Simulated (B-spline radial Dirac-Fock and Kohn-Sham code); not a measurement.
**Form factor and incoherent scattering function of Pu⁴³⁺**

System: Pu⁴³⁺, configuration [Kr] 4d10 4f5.

Calculated with an atomic code on a B-spline grid, using Dirac-Fock densities. f₀ is the Fourier transform of the spherical electron density, S the Waller-Hartree incoherent function, and s = sin θ/λ. The electron scattering factor follows from the Mott-Bethe formula f_e = 0.023934 Å⁻¹·(Z − f₀)/s².

| s (Å⁻¹) | f₀ | S | f_e (Å) |
| --- | --- | --- | --- |
| 0 | 51.000 | 0.000 | – |
| 0.05 | 50.945 | 0.041 | 412.187 |
| 0.06 | 50.921 | 0.059 | 286.401 |
| 0.08 | 50.860 | 0.105 | 161.329 |
| 0.1 | 50.782 | 0.164 | 103.438 |
| 0.13 | 50.633 | 0.276 | 61.417 |
| 0.16 | 50.445 | 0.417 | 40.720 |
| 0.21 | 50.050 | 0.712 | 23.853 |
| 0.27 | 49.444 | 1.161 | 14.628 |
| 0.34 | 48.565 | 1.806 | 9.407 |
| 0.43 | 47.189 | 2.801 | 6.059 |
| 0.55 | 44.989 | 4.356 | 3.878 |
| 0.7 | 41.804 | 6.539 | 2.550 |
| 0.89 | 37.399 | 9.450 | 1.710 |
| 1.13 | 31.847 | 13.033 | 1.165 |
| 1.44 | 25.613 | 17.215 | 0.789 |
| 1.83 | 20.020 | 21.758 | 0.529 |
| 2.32 | 15.986 | 26.555 | 0.347 |
| 2.96 | 13.010 | 31.407 | 0.221 |
| 3.76 | 10.035 | 35.625 | 0.142 |
| 4.78 | 7.094 | 39.267 | 0.091 |
| 6.08 | 5.221 | 42.447 | 0.057 |
| 7.74 | 4.190 | 45.115 | 0.036 |

f₀ starts at the number of electrons, 51, and has fallen to half at s ≈ 1.45 Å⁻¹. The sum of ⟨r²⟩ over the electrons is 2.965 bohr². For an ion f_e diverges as s goes to zero, because of the net charge.
